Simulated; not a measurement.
Start from `C[C]1=[CH][AlH]1` and change one atom or group to get `C[C]1=[C](O)[AlH]1`.

PBE0-D4/def2-TZVP geometries, multiplicity 1. Each molecule was computed in one conformer, which needn't be the lowest.

```json
{"property": "HOMO energy (PBE0/def2-TZVPP) / eV", "`C[C]1=[CH][AlH]1`": "-6.37"}
{"property": "size of the dipole moment (B3LYP/def2-TZVPP) / D", "`C[C]1=[CH][AlH]1`": "0.69"}
{"property": "HOMO energy (PBE/def2-TZVPP) / eV", "`C[C]1=[CH][AlH]1`": "-5.24"}
{"property": "size of the dipole moment (ωB97M-V/def2-TZVPP) / D", "`C[C]1=[CH][AlH]1`": "0.74"}
{"property": "HOMO energy (B3LYP/def2-TZVPP) / eV", "`C[C]1=[CH][AlH]1`": "-6.18"}
{"property": "size of the dipole moment (PBE/def2-TZVPP) / D", "`C[C]1=[CH][AlH]1`": "0.60"}
```

(1) What does the change do to each property? (Best estimate.)

Answers

(1) The program gave:
```tsv
property	`C[C]1=[C](O)[AlH]1`	shift
HOMO energy (PBE0/def2-TZVPP) / eV	-6.78	-0.41
size of the dipole moment (B3LYP/def2-TZVPP) / D	1.40	0.71
HOMO energy (PBE/def2-TZVPP) / eV	-5.65	-0.41
size of the dipole moment (ωB97M-V/def2-TZVPP) / D	1.38	0.64
HOMO energy (B3LYP/def2-TZVPP) / eV	-6.54	-0.36
size of the dipole moment (PBE/def2-TZVPP) / D	1.40	0.80
```

With PBE0 the HOMO falls by 0.41 eV and the LUMO rises by 0.06 eV, so the gap widens by about 0.47 eV. PBE moves the HOMO by -0.41 eV and ωB97M-V by -0.38 eV. The zero-point energy changes by 14.1 kJ/mol with +3 modes. Dipoles are sizes alone; their direction can turn.

B3LYP here is the variant with VWN-RPA as its local correlation; programs differ in this.

Positive LUMOs are unbound, so they and the gaps depend on the basis.

Wall times of runs on species here (9 to 10 atoms): PBE0-D4/def2-TZVPP single point (2 runs), 3.3 to 4.8 s each; B97M-V/def2-TZVPP single point (2 runs), 13 to 16 s each; wB97M-V/def2-TZVPP single point (2 runs), 14 to 20 s each; PBE0-D4/def2-TZVP relaxation (2 runs), 24 s to 2.2 min each; PBE0-D4/def2-TZVP vibrational analysis (2 runs), 2.3 to 4.2 min each. They ran on 2 threads of Arm Neoverse V1. The hosts were shared, so the times are rough. The program was a development build.
